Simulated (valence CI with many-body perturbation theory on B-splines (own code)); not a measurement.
**Ds LXXVIII: electric-dipole lines**

Computed by valence CI with perturbative core correlation (CI+MBPT): five valence electrons over a frozen Dirac-Fock core [Ar] 3d10, a basis of 9 s, 9 p, 8 d, 6 f, 3 g, 1 h functions for each j, with the one-electron correlation potential Σ1, the two-electron term Σ2, the three-electron term Σ3, Breit, model QED; selected CI, second order for the rest (own B-spline code, finite nucleus).

No measured spectrum was set against this ion. As an estimate, large intervals hold to a few tenths of a per cent, small ones and those within an open d or f shell to about a per cent. Among the levels kept, up to 600 cm⁻¹ of a level comes from second order outside the variational space, and about a tenth of that is noise between levels of different J, which matters for small intervals.

Lines 151 to 200 of 243 in falling wavelength, among levels below 1651.9 eV, chosen from the strongest by gf and those to the six lowest levels. Wavelengths and rates use the calculated energies. Electric multipoles are in the length gauge, E1 and E2 with the static RPA response of the core. Weak lines are less certain than strong ones. Lines between different terms over intervals too small for the method are left out, as are lines whose strength nearly cancels. The highest levels of a list are the least certain.

Levels are named by their leading jj configuration (3d3/2^4 stands for four electrons in 3d with j = 3/2), which in mixed levels can hold well under half, so a name can repeat and another be missing. Letters in brackets count levels of one name in rising energy.

```tsv
λ vac (Å)	Upper	Lower	A (s⁻¹)	S (a.u.)
25.68	(4s^2 4p1/2 4p3/2 4f5/2) J=3/2 [a]	(4s^2 4p1/2 4p3/2 4d3/2) J=3/2 [a]	1.47e+11	4.93e-03
25.68	(4s^2 4p1/2 4p3/2 4d5/2) J=3/2 [b]	(4s^2 4p1/2 4p3/2^2) J=3/2	9.53e+08	3.19e-05
25.58	(4s^2 4p1/2 4p3/2 4d5/2) J=1/2	(4s^2 4p1/2 4p3/2^2) J=3/2	2.38e+11	3.94e-03
25.56	(4s^2 4p1/2 4p3/2 4f5/2) J=5/2 [b]	(4s^2 4p1/2 4p3/2 4d3/2) J=3/2 [a]	1.16e+11	5.76e-03
25.46	(4s^2 4p1/2 4p3/2 4f5/2) J=5/2 [b]	(4s^2 4p1/2 4p3/2 4d3/2) J=5/2 [a]	2.61e+11	1.27e-02
25.32	(4s 4p1/2^2 4p3/2 4d5/2) J=3/2 [b]	(4s 4p1/2^2 4p3/2^2) J=5/2	8.01e+10	2.57e-03
25.28	(4s^2 4p1/2 4p3/2 4f5/2) J=9/2	(4s^2 4p1/2 4p3/2 4d3/2) J=7/2	3.42e+12	2.72e-01
25.20	(4s^2 4p1/2 4p3/2 4d5/2) J=5/2 [b]	(4s^2 4p1/2^2 4f7/2) J=7/2	3.86e+07	1.83e-06
25.10	(4s 4p1/2^2 4p3/2 4d5/2) J=5/2 [b]	(4s 4p1/2^2 4p3/2^2) J=5/2	1.23e+11	5.75e-03
25.02	(4s^2 4p1/2 4p3/2 4d5/2) J=7/2 [b]	(4s^2 4p1/2^2 4f7/2) J=7/2	3.83e+08	2.37e-05
25.01	(4s^2 4p1/2 4p3/2 4f5/2) J=3/2 [b]	(4s^2 4p1/2 4p3/2 4d3/2) J=3/2 [a]	2.00e+11	6.16e-03
24.65	(4s^2 4p1/2 4d3/2 4d5/2) J=5/2 [b]	(4s^2 4p1/2 4p3/2 4d3/2) J=5/2 [a]	1.05e+11	4.66e-03
24.62	(4s^2 4p1/2 4d3/2 4d5/2) J=7/2 [b]	(4s^2 4p1/2 4p3/2 4d3/2) J=7/2	1.61e+11	9.47e-03
24.16	(4s^2 4p1/2 4d3/2 4d5/2) J=7/2 [b]	(4s^2 4p1/2 4p3/2 4d3/2) J=5/2 [a]	1.47e+11	8.19e-03
24.07	(4s^2 4p1/2 4p3/2 4d5/2) J=7/2 [a]	(4s^2 4p1/2^2 4f5/2) J=5/2	6.99e+07	3.85e-06
23.48	(4s^2 4p1/2 4p3/2 4d5/2) J=3/2 [a]	(4s^2 4p1/2^2 4f5/2) J=5/2	1.36e+09	3.48e-05
23.33	(4s^2 4p1/2 4p3/2 4d5/2) J=5/2 [a]	(4s^2 4p1/2^2 4f5/2) J=5/2	1.03e+10	3.88e-04
22.69	(4s^2 4p1/2 4p3/2 4d5/2) J=5/2 [b]	(4s^2 4p1/2^2 4f5/2) J=5/2	6.32e+09	2.18e-04
22.54	(4s^2 4p1/2 4p3/2 4d5/2) J=7/2 [b]	(4s^2 4p1/2^2 4f5/2) J=5/2	1.65e+10	7.49e-04
22.51	(4s^2 4p1/2 4p3/2^2) J=3/2	(4s^2 4p1/2^2 4d3/2) J=3/2	2.46e+05	5.53e-09
22.36	(4s^2 4p1/2 4p3/2 4d5/2) J=3/2 [b]	(4s^2 4p1/2^2 4f5/2) J=5/2	1.67e+09	3.69e-05
22.15	(4s^2 4p1/2 4p3/2^2) J=5/2	(4s^2 4p1/2^2 4d3/2) J=3/2	2.24e+10	7.22e-04
21.69	(4s^2 4p1/2 4p3/2^2) J=1/2	(4s^2 4p1/2^2 4d3/2) J=3/2	1.22e+07	1.23e-07
15.73	(4s 4p1/2^2 4d3/2^2) J=3/2	(4s^2 4p1/2 4p3/2^2) J=3/2	5.68e+02	4.37e-12
15.54	(4s 4p1/2^2 4d3/2^2) J=5/2	(4s^2 4p1/2 4p3/2^2) J=3/2	3.07e+07	3.41e-07
15.21	(4s 4p1/2^2 4d3/2^2) J=5/2	(4s^2 4p1/2^2 4f7/2) J=7/2	3.49e+09	3.63e-05
14.42	(4s 4p1/2^2 4d3/2^2) J=3/2	(4s^2 4p1/2^2 4f5/2) J=5/2	6.80e+08	4.02e-06
14.26	(4s 4p1/2^2 4d3/2^2) J=5/2	(4s^2 4p1/2^2 4f5/2) J=5/2	5.08e+09	4.36e-05
14.15	(4s 4p1/2^2 4p3/2 4d3/2) J=5/2 [a]	(4s^2 4p1/2^2 4d5/2) J=5/2	1.18e+09	9.88e-06
14.13	(4s 4p1/2^2 4p3/2 4d3/2) J=3/2 [a]	(4s^2 4p1/2^2 4d5/2) J=5/2	1.74e+08	9.68e-07
13.99	(4s 4p1/2^2 4p3/2 4d3/2) J=7/2	(4s^2 4p1/2^2 4d5/2) J=5/2	1.16e+11	1.26e-03
13.75	(4s 4p1/2^2 4p3/2 4d3/2) J=3/2 [b]	(4s^2 4p1/2^2 4d5/2) J=5/2	1.36e+10	6.97e-05
13.63	(4s 4p1/2^2 4p3/2 4d3/2) J=5/2 [b]	(4s^2 4p1/2^2 4d5/2) J=5/2	1.05e+10	7.90e-05
12.82	(4s^2 4p1/2 4d3/2^2) J=5/2	(4s^2 4p1/2^2 4d5/2) J=5/2	3.01e+08	1.88e-06
12.30	(4s^2 4p1/2 4d3/2^2) J=3/2	(4s^2 4p1/2^2 4d5/2) J=5/2	2.27e+10	8.32e-05
11.86	(4s 4p1/2^2 4p3/2 4d3/2) J=5/2 [a]	(4s^2 4p1/2^2 4d3/2) J=3/2	9.58e+10	4.73e-04
11.85	(4s 4p1/2^2 4p3/2 4d5/2) J=5/2 [a]	(4s^2 4p1/2^2 4d5/2) J=5/2	2.98e+12	1.47e-02
11.85	(4s 4p1/2^2 4p3/2 4d3/2) J=3/2 [a]	(4s^2 4p1/2^2 4d3/2) J=3/2	7.81e+11	2.56e-03
11.84	(4s 4p1/2^2 4p3/2 4d3/2) J=1/2 [a]	(4s^2 4p1/2^2 4d3/2) J=3/2	2.72e+10	4.46e-05
11.82	(4s 4p1/2^2 4p3/2^2) J=5/2	(4s^2 4p1/2^2 4p3/2) J=3/2	4.33e+12	2.12e-02
11.76	(4s 4p1/2^2 4p3/2 4d5/2) J=7/2 [a]	(4s^2 4p1/2^2 4d5/2) J=5/2	1.08e+12	6.96e-03
11.73	(4s 4p1/2^2 4p3/2 4d5/2) J=3/2 [a]	(4s^2 4p1/2^2 4d5/2) J=5/2	2.01e+12	6.41e-03
11.64	(4s 4p1/2^2 4p3/2 4d5/2) J=7/2 [b]	(4s^2 4p1/2^2 4d5/2) J=5/2	1.37e+13	8.55e-02
11.57	(4s 4p1/2^2 4p3/2 4d3/2) J=3/2 [b]	(4s^2 4p1/2^2 4d3/2) J=3/2	1.10e+13	3.36e-02
11.53	(4s 4p1/2^2 4p3/2^2) J=1/2	(4s^2 4p1/2^2 4p3/2) J=3/2	1.10e+13	1.66e-02
11.51	(4s 4p1/2^2 4p3/2^2) J=3/2	(4s^2 4p1/2^2 4p3/2) J=3/2	2.02e+13	6.09e-02
11.50	(4s 4p1/2^2 4p3/2 4d3/2) J=5/2 [b]	(4s^2 4p1/2^2 4d3/2) J=3/2	2.19e+13	9.85e-02
11.49	(4s 4p1/2^2 4p3/2 4d5/2) J=3/2 [b]	(4s^2 4p1/2^2 4d5/2) J=5/2	1.28e+13	3.84e-02
11.48	(4s 4p1/2^2 4p3/2 4d3/2) J=1/2 [b]	(4s^2 4p1/2^2 4d3/2) J=3/2	1.78e+13	2.66e-02
11.45	(4s 4p1/2^2 4p3/2 4d5/2) J=5/2 [b]	(4s^2 4p1/2^2 4d5/2) J=5/2	1.12e+13	4.97e-02
```

Cost: the calculation behind this took 4.2 min on one thread of Arm Neoverse V1. The host was shared, so the time is rough.
